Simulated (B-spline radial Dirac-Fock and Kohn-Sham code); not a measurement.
Method: Dirac-Fock ΔSCF + Breit + QED. Computed with an atomic code on a B-spline grid. Free neutral atoms.

Question: Order these X-ray lines by photon energy, lowest first.
A. Pt Kβ2''
B. Th Kβ2''
C. Os Kβ2''
D. Bk Kβ2'
E. Es Kβ1
F. Pu Kβ3

Answer: C (73313.7 eV), A (77774.9 eV), B (108464.8 eV), F (116223.7 eV), D (130295.1 eV), E (133123.3 eV).
